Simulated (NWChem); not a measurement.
```
     SMILES  formula  geometry optimised at
-  --------  -------  ---------------------
A  C(CC#N)C    C4H7N          PBE0/def2-SVP
B  FC(Br)Br   CHBr2F          PBE0/def2-SVP
C    C=CC#C     C4H4          PBE0/def2-SVP
D  O=[Si]=O     SiO2          PBE0/def2-SVP
```

Q: Rank by dipole moment, lowest first, as NWChem gives it at B3LYP/3-21G. Flexible species stand in one conformer each, which need not be the lowest.

A: D (0.00 D), C (0.36 D), B (1.33 D), A (3.80 D)
